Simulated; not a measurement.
The numbers below are computed, except where a source is named.
Initial-state core-level shifts of neutral francium when its valence configuration changes from [Rn] 7s1. Level of theory: scalar-relativistic Kohn-Sham, BLYP, spin-unpolarised, spherical densities, point nucleus (a radial shooting solver on a logarithmic mesh with Libxc functionals). Shifts are changes of the shell-averaged eigenvalues in eV (positive: less bound).

valence      1s      3s      3p      4s
7p1      -1.496  -1.498  -1.498  -1.498
6d1      -0.645  -0.630  -0.630  -0.630

Cost: 3 timed runs behind this took 0.13 to 0.14 s of wall time each, on one thread (processor not recorded).
